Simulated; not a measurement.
Results of a calculation; reference values are marked as such.
Yb IV, configuration [Kr] 4d10 4f13 5s1 5p6 5d1 (not the ground configuration).

Level of theory: scalar-relativistic Kohn-Sham, LDA (Slater exchange, Perdew-Wang correlation), spin-polarised, spherical densities, finite nucleus; open shells are filled with parallel spins first (spin-orbit coupling, left out, can overturn this in heavy ions); Fermi nuclear charge, rms radius 5.3108 fm (a radial shooting solver on a logarithmic mesh with Libxc functionals).

Energy parts (eV):
total: -382200.30
kinetic: 416295.21
electron-nucleus: -938458.02
Hartree: 147658.89
exchange-correlation: -7696.38

Orbitals (lengths in bohr, moments of r in powers of bohr; <r^-3> diverges for s and p1/2):
| orbital | occ. | eigenvalue (eV) | <r> | <r^-3> | <r^4> |
|---|---|---|---|---|---|
| 1s up | 1 | -61211.99 | 0.01968 | - | 7.575e-07 |
| 1s down | 1 | -61211.84 | 0.01968 | - | 7.575e-07 |
| 2s up | 1 | -10404.57 | 0.08340 | - | 0.0001164 |
| 2s down | 1 | -10404.42 | 0.08340 | - | 0.0001164 |
| 2p up | 3 | -9180.190 | 0.07417 | 15960 | 0.00008927 |
| 2p down | 3 | -9180.054 | 0.07417 | 15960 | 0.00008927 |
| 3s up | 1 | -2374.947 | 0.2170 | - | 0.004361 |
| 3s down | 1 | -2374.361 | 0.2170 | - | 0.004359 |
| 3p up | 3 | -2005.715 | 0.2164 | 3479 | 0.004625 |
| 3p down | 3 | -2005.128 | 0.2164 | 3480 | 0.004622 |
| 3d up | 5 | -1554.630 | 0.1962 | 457.6 | 0.003603 |
| 3d down | 5 | -1554.141 | 0.1961 | 457.8 | 0.003600 |
| 4s up | 1 | -498.1220 | 0.4880 | - | 0.1053 |
| 4s down | 1 | -496.9919 | 0.4879 | - | 0.1052 |
| 4p up | 3 | -376.7411 | 0.5181 | 793.7 | 0.1399 |
| 4p down | 3 | -375.6054 | 0.5180 | 793.7 | 0.1397 |
| 4d up | 5 | -216.7666 | 0.5590 | 87.97 | 0.2149 |
| 4d down | 5 | -215.5861 | 0.5587 | 88.03 | 0.2142 |
| 5s up | 1 | -90.3434 | 1.175 | - | 3.548 |
| 5s down | 0 | -88.6131 | 1.177 | - | 3.573 |
| 5p up | 3 | -61.1284 | 1.369 | 109.5 | 6.843 |
| 5p down | 3 | -59.4701 | 1.374 | 108.7 | 6.967 |
| 4f up | 7 | -41.1636 | 0.7223 | 13.16 | 1.197 |
| 4f down | 6 | -39.8126 | 0.7205 | 13.22 | 1.194 |
| 5d up | 1 | -27.7843 | 1.959 | 6.319 | 32.08 |
| 5d down | 0 | -26.4695 | 1.989 | 6.075 | 34.61 |

The highest occupied level is 5d up at -27.784 eV. The configuration is held as typed, so some empty levels lie below it. Summed over all electrons, <r^2> = 34.44 bohr^2, which gives a Langevin (diamagnetic) susceptibility term of -27.3 x 10^-6 cm^3/mol. Spin moment in Bohr magnetons: 3.

Time and hardware: the run behind this took 0.27 s of wall time on one thread (processor not recorded).
